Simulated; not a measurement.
Results of a calculation; reference values are marked as such.
Ru, 44 electrons, occupied as [Ar] 3d10 4s2 4p5.75 4d7 5s1 5p0.25 (fractional occupations, a model configuration). Level of theory: Dirac Kohn-Sham, LDA (Slater exchange, Perdew-Wang correlation), spin-unpolarised, spherical densities, point nucleus; open shells fill j = l - 1/2 first (a radial shooting solver on a logarithmic mesh with Libxc functionals).

Unscreened Slater integrals over Kohn-Sham orbitals (eV). Large and small components are both included. Empty in this configuration: 5p3/2.

F0(5p1/2,5p1/2): 5.2060
F0(5p1/2,5s1/2): 6.0486
G1(5p1/2,5s1/2): 3.5665
F0(5p1/2,4d5/2): 6.7536
G3(5p1/2,4d5/2): 0.65270
F0(5p1/2,4d3/2): 6.7632
G1(5p1/2,4d3/2): 0.86163
F0(5p1/2,5p3/2): 5.1022
G2(5p1/2,5p3/2): 2.5819
F0(5s1/2,5s1/2): 7.5215
F0(5s1/2,4d5/2): 9.1861
G2(5s1/2,4d5/2): 1.8383
F0(5s1/2,4d3/2): 9.2102
G2(5s1/2,4d3/2): 1.7833
F0(5s1/2,5p3/2): 5.8831
G1(5s1/2,5p3/2): 3.3356
F0(4d5/2,4d5/2): 14.928
F2(4d5/2,4d5/2): 7.2079
F4(4d5/2,4d5/2): 4.6348
F0(4d5/2,4d3/2): 15.040
F2(4d5/2,4d3/2): 7.2667
G2(4d5/2,4d3/2): 7.2639
G4(4d5/2,4d3/2): 4.6730
F0(4d5/2,5p3/2): 6.5146
F2(4d5/2,5p3/2): 1.5663
G1(4d5/2,5p3/2): 0.78747
G3(4d5/2,5p3/2): 0.57722
F0(4d3/2,4d3/2): 15.154
F2(4d3/2,4d3/2): 7.3281
F0(4d3/2,5p3/2): 6.5232
F2(4d3/2,5p3/2): 1.5411
G1(4d3/2,5p3/2): 0.74974
G3(4d3/2,5p3/2): 0.55478
F0(5p3/2,5p3/2): 5.0048
F2(5p3/2,5p3/2): 2.5371

The run behind this took 0.2 s on one thread (processor not recorded).
